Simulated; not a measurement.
AlMe2(chelate): r2SCAN-D4/def2-TZVP single points on relaxed structures, gas phase. Binding counts from free atoms in the multiplicity of their measured ground term, without zero-point energy. The structures are stationary points that may keep the symmetry of their start. Remarks come from the PBE and PBE0 runs and from stability tests at other levels; not every state was tested. HOMO above LUMO (over both spins in singlets and doublets, within one spin in higher multiplets; at PBE or PBE0), or a gap under 0.15 eV within one spin, warns that the state may not be the lowest or that an electron is smeared out.

```csv
species,atoms,state,geometry,HOMO (eV),LUMO (eV),gap (eV),vertical triplet (eV),binding per atom (eV),point group (within 0.1 Å),remarks
AlMe2(OAc) (C4H9AlO2),16,singlet,PBE-D4/def2-SVP,-6.53,-1.38,5.15,5.66,4.26,–,"gap within one spin near zero at PBE or PBE0 (triplet), HOMO above LUMO (triplet)"
AlMe2(sacsac) (C7H13AlS2),23,singlet,PBE-D4/def2-SVP,-5.88,-3.57,2.31,1.96,4.17,–,–
AlMe2(acac) (C7H13AlO2),23,singlet,PBE-D4/def2-SVP,-5.76,-2.67,3.10,2.83,4.39,–,–
```

(1) Estimate the rows for AlMe2(k2-BH4) (C2H10AlB) (singlet, r2SCAN-D4/def2-SVP geometry).

(1) 
| species | atoms | state | geometry | HOMO (eV) | LUMO (eV) | gap (eV) | vertical triplet (eV) | binding per atom (eV) | point group (within 0.1 Å) |
| --- | --- | --- | --- | --- | --- | --- | --- | --- | --- |
| AlMe2(k2-BH4) (C2H10AlB) | 14 | singlet | r2SCAN-D4/def2-SVP | -7.07 | -0.85 | 6.21 | 5.72 | 3.58 | – |

The gap (eV) runs from 2.31 (AlMe2(sacsac)) to 6.21 (AlMe2(k2-BH4)). The vertical triplet (eV) runs from 1.96 (AlMe2(sacsac)) to 5.72 (AlMe2(k2-BH4)).

Time and hardware: 17 of the runs behind this (inputs of 14 to 23 atoms) needed 1.7 to 31 s of wall time each (median 8.5 s), on 2 to 4 threads of AMD EPYC 7R13 or Arm Neoverse V2, plus one NVIDIA H100 GPU for 8 of the runs. The hosts and some GPUs were shared, so the times are rough. The program was a development build.
